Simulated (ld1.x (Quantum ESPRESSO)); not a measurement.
# Logarithmic derivatives: francium (Fr), ultrasoft

Fr, ultrasoft, made with ld1.x (Quantum ESPRESSO) 7.5 (PBE, fully relativistic). Core [Xe] 4f14 5d10, reference 6s2 6p6 6d0.5 7s0.5 7p0. Waves: 6s (bound): rcut 2.50, rcutus 2.70 bohr; 7s (bound): rcut 2.50, rcutus 2.70 bohr; 6p (bound): rcut 2.95, rcutus 3.25 bohr; 7p (bound, empty): rcut 2.95, rcutus 3.25 bohr; 6d (bound): rcut 4.05, rcutus 4.70 bohr; 6d channel at 1.05 Ry: rcut 4.05, rcutus 4.70 bohr; 5f channel at -0.05 Ry: rcut 3.85, rcutus 5.25 bohr; 5f channel at 1.15 Ry: rcut 3.85, rcutus 5.25 bohr. Local part: all-electron potential smoothed inside 4.65 bohr (lloc = -1). Core correction: none. Augmentation charge: PSQ, inside the norm-conserving radii.

Open shells are filled in proportion to 2j + 1 (rel_dist='average').

The phase is arctan(r·u′/u) with u = r·R(r), unwrapped; energies in Ry, scanned from -4 to 5 Ry. A pole is an energy at which the radial function vanishes at the test radius. The pseudo phase is shifted by a multiple of π to meet the all-electron one at the reference energy, and phase errors are pseudo minus all-electron; the curves can meet again beyond the range given. Levels narrower than the energy grid can be missing from the lists of poles.

Task: For each channel, where are the poles, and over which energies does the pseudopotential scatter like the atom?

Result:

| channel | radius (bohr) | reference energy (Ry) | poles, all-electron | poles, pseudo | unbroken range about the reference energy with phases within 0.05 rad | phase error 1 Ry above the reference energy (rad) |
| --- | --- | --- | --- | --- | --- | --- |
| s | 5.70 | -0.17 | 0.14, 1.93, 4.63 | 0.14, 2.04 | below 0.8 | +0.093 |
| p1/2 | 5.70 | -0.07 | 0.49, 2.40 | 0.50, 2.58 | below 1.1 | +0.011 |
| p3/2 | 5.70 | -0.06 | -0.82, 0.67, 2.69 | -0.82, 0.67, 2.84 | below 1.4 | +0.003 |
| d3/2 | 5.70 | -0.04 | 0.16, 1.48, 3.69 | 0.16, 1.49, 4.12 | below 2.2 | +0.000 |
| d5/2 | 5.70 | -0.03 | 0.19, 1.53, 3.77 | 0.19, 1.54, 4.17 | below 2.3 | +0.000 |
| f5/2 | 5.70 | -0.05 | 0.54, 1.36, 3.04 | 0.64, 1.39, 4.82 | below 0.2 | +0.123 |
| f7/2 | 5.70 | -0.05 | 0.55, 1.38, 3.06 | 0.64, 1.41, 4.87 | below 0.2 | +0.151 |

Phases in the p3/2 channel:

| E (Ry) | all-electron | pseudo |
| --- | --- | --- |
| -4.00 | 1.481 | 1.481 |
| -3.52 | 1.475 | 1.475 |
| -3.04 | 1.467 | 1.467 |
| -2.56 | 1.457 | 1.457 |
| -2.08 | 1.443 | 1.443 |
| -1.60 | 1.423 | 1.423 |
| -1.12 | 1.385 | 1.385 |
| -0.64 | -1.795 | -1.795 |
| -0.16 | -2.090 | -2.090 |
| 0.32 | -4.470 | -4.469 |
| 0.80 | -4.760 | -4.758 |
| 1.28 | -4.997 | -4.977 |
| 1.76 | -7.454 | -7.346 |
| 2.24 | -7.778 | -7.757 |
| 2.72 | -7.858 | -7.840 |
| 3.20 | -7.923 | -7.894 |
| 3.68 | -8.071 | -7.963 |
| 4.16 | -10.474 | -8.216 |
| 4.64 | -10.891 | -10.655 |

The calculation behind this needed 2.4 s of wall time on one thread (processor not recorded).
